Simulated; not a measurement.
The numbers below are computed, except where a source is named.
Q: These are the eigenvalues of the occupied orbitals of an atom or ion with whole-number occupations (hartree). Code: a radial shooting solver on a logarithmic mesh with Libxc functionals. Model: Dirac Kohn-Sham, BLYP, spin-unpolarised, spherical densities, finite nucleus; Fermi nuclear charge, rms radius of each element as measured or else 0.836 A^(1/3) + 0.57 fm.

orbital  eigenvalue
1s1/2     -5257.789
2s1/2     -1041.915
2p1/2     -1010.381
2p3/2     -795.4578
3s1/2     -294.3958
3p1/2     -279.6520
3p3/2     -228.9331
3d3/2     -205.7308
3d5/2     -195.9701
4s1/2     -101.9373
4p1/2     -95.04296
4p3/2     -81.05529
4d3/2     -70.16393
4d5/2     -67.65158
4f5/2     -53.35573
4f7/2     -52.64270
5s1/2     -46.11011
5p1/2     -43.10074
5p3/2     -38.75695
5d3/2     -34.10286

Which element is it, and in what charge state? The configuration may be excited. Open shells, if any, fill j = l - 1/2 first.

A: Z = 100, fermium, charge +31: Fm31+ in [Xe] 4f14 5d1. The list shows which subshells hold electrons but not how many an open one holds; the 1s level, -5257.8 hartree, gives Z - s = 102.5 by -(Z - s)^2/2, which with screening and relativity narrows Z to a few neighbours, and the depths of the outer levels then fix element, charge and occupations together.

Time and hardware: the calculation behind this took 0.13 s of wall time on one thread (processor not recorded).
